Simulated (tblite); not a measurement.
C7H5FN (doublet state).
SMILES with atom numbers: `[H]/[N:1]=[CH:2]\[c:3]1[cH:4][c:5][c:6]([F:7])[cH:8][cH:9]1` (hydrogens: H10 on N1; H11 on C2; H12 on C4; H13 on C8; H14 on C9)
Bond orders are those of one Lewis drawing.

Computed with GFN2-xTB (tblite), gas phase: L-BFGS steps from a force-field or distance-geometry start until the largest atomic force falls under 0.01 eV/Å.

Step 0: E = -681.3524 eV
```
atom  x, y, z in Å  |  force x, y, z in eV/Å
N1      3.0101   -0.2280   -0.2784   -2.328   1.786   0.316
C2      1.9684    0.5457   -0.1241    2.214  -1.881  -0.212
C3      0.5718    0.1037   -0.0352   -0.067   0.997  -0.039
C4      0.1784   -1.2270   -0.1486   -1.456  -1.170   0.168
C5     -1.1724   -1.5799   -0.0530    1.146   1.895  -0.017
C6     -2.1330   -0.5858    0.1168    0.837  -0.750  -0.080
F7     -3.4221   -0.9156    0.1917   -0.322   0.117   0.039
C8     -1.7535    0.7563    0.2260    0.326   0.146  -0.027
C9     -0.4050    1.0978    0.1438   -0.687  -0.302   0.045
H10     2.7540   -1.2142   -0.3511    0.179   0.102  -0.008
H11     2.1613    1.6229   -0.0240   -0.077  -0.547  -0.090
H12     0.8951   -2.0360   -0.2787   -0.015   0.288  -0.007
H13    -2.5291    1.5114    0.3719    0.274  -0.306  -0.069
H14    -0.1246    2.1480    0.2208   -0.024  -0.374  -0.019
```

Step 1: E = -681.4624 eV
```
atom  x, y, z in Å  |  force x, y, z in eV/Å
N1      2.9768   -0.2024   -0.2739    1.789  -1.913  -0.349
C2      2.0001    0.5188   -0.1271   -2.337   1.655   0.455
C3      0.5709    0.1180   -0.0358   -0.238  -0.257  -0.110
C4      0.1576   -1.2437   -0.1462    0.586   0.522   0.116
C5     -1.1561   -1.5528   -0.0532   -0.045   0.394  -0.026
C6     -2.1211   -0.5965    0.1157   -0.093   0.440   0.100
F7     -3.4267   -0.9139    0.1922    0.148   0.094   0.000
C8     -1.7489    0.7584    0.2256   -0.391  -0.445  -0.021
C9     -0.4148    1.0935    0.1444    0.228   0.027  -0.015
H10     2.7566   -1.2127   -0.3513    0.318   0.553   0.020
H11     2.1602    1.6151   -0.0253   -0.031  -0.699  -0.103
H12     0.8949   -2.0319   -0.2788   -0.052   0.195  -0.002
H13    -2.5252    1.5070    0.3709    0.186  -0.228  -0.052
H14    -0.1250    2.1427    0.2205   -0.069  -0.340  -0.012
```

Step 2: E = -681.5252 eV
```
atom  x, y, z in Å  |  force x, y, z in eV/Å
N1      2.9893   -0.2169   -0.2766   -0.384   0.390   0.054
C2      1.9825    0.5308   -0.1233    0.094  -0.463   0.026
C3      0.5686    0.1173   -0.0368   -0.116  -0.095  -0.076
C4      0.1606   -1.2408   -0.1449    0.421   0.362   0.091
C5     -1.1546   -1.5462   -0.0535    0.046   0.254  -0.036
C6     -2.1206   -0.5937    0.1164   -0.222   0.290   0.085
F7     -3.4258   -0.9129    0.1923    0.142   0.077   0.000
C8     -1.7519    0.7546    0.2254   -0.084  -0.168  -0.015
C9     -0.4139    1.0932    0.1444   -0.083  -0.063  -0.003
H10     2.7597   -1.2076   -0.3511    0.154   0.009  -0.019
H11     2.1598    1.6079   -0.0264   -0.007  -0.347  -0.061
H12     0.8944   -2.0296   -0.2788   -0.023   0.165  -0.002
H13    -2.5231    1.5044    0.3703    0.111  -0.171  -0.039
H14    -0.1256    2.1390    0.2204   -0.049  -0.241  -0.005
```

Step 3: E = -681.5384 eV
```
atom  x, y, z in Å  |  force x, y, z in eV/Å
N1      2.9865   -0.2144   -0.2763   -0.179   0.184   0.027
C2      1.9803    0.5268   -0.1222   -0.038  -0.270   0.028
C3      0.5666    0.1159   -0.0381   -0.025   0.108  -0.032
C4      0.1669   -1.2354   -0.1434    0.008   0.098   0.074
C5     -1.1537   -1.5413   -0.0540    0.156   0.300  -0.029
C6     -2.1234   -0.5892    0.1178   -0.030  -0.015   0.028
F7     -3.4237   -0.9116    0.1923    0.002   0.046   0.009
C8     -1.7536    0.7515    0.2251    0.060   0.077   0.000
C9     -0.4148    1.0923    0.1443   -0.143  -0.137  -0.010
H10     2.7625   -1.2064   -0.3513    0.160   0.002  -0.021
H11     2.1596    1.6017   -0.0274   -0.018  -0.261  -0.045
H12     0.8939   -2.0269   -0.2789    0.037   0.126  -0.005
H13    -2.5211    1.5016    0.3697    0.046  -0.101  -0.025
H14    -0.1264    2.1350    0.2203   -0.034  -0.155   0.001
```

**Question.** Estimate the geometry and energy of step 4. (The exact step hangs on the optimiser's Hessian estimate; all steps are aligned on step 3, rigid shifts and turns removed.)

**Answer.** E = -681.5486 eV, largest force 0.164 eV/Å
```
atom  x, y, z in Å  |  force x, y, z in eV/Å
N1      2.9823   -0.2110   -0.2760    0.064  -0.050   0.000
C2      1.9746    0.5197   -0.1200   -0.104  -0.022   0.009
C3      0.5641    0.1180   -0.0399    0.029   0.077   0.015
C4      0.1711   -1.2293   -0.1401   -0.039  -0.027   0.015
C5     -1.1483   -1.5283   -0.0552   -0.018   0.044  -0.012
C6     -2.1255   -0.5865    0.1194    0.070  -0.063  -0.005
F7     -3.4223   -0.9093    0.1926   -0.088  -0.002   0.014
C8     -1.7538    0.7507    0.2249   -0.014   0.068   0.010
C9     -0.4191    1.0881    0.1440   -0.001   0.018  -0.014
H10     2.7691   -1.2043   -0.3519    0.153  -0.052  -0.027
H11     2.1589    1.5892   -0.0295   -0.027  -0.067  -0.012
H12     0.8945   -2.0214   -0.2791    0.075   0.089  -0.001
H13    -2.5181    1.4965    0.3685   -0.073   0.044   0.003
H14    -0.1280    2.1275    0.2202   -0.026  -0.057   0.006
```

The energy changes by -0.0102 eV. The first-order estimate −F·Δx gives -0.0179 eV and the mean of the old and new forces, exact on a quadratic surface, -0.0102 eV. The step makes an angle of 24° with the force vector and moves no atom by more than 0.014 Å.

The cost below is that of the whole relaxation. The run took under 0.1 s of wall time on one thread, Arm Neoverse V2 (aarch64) (shared host).
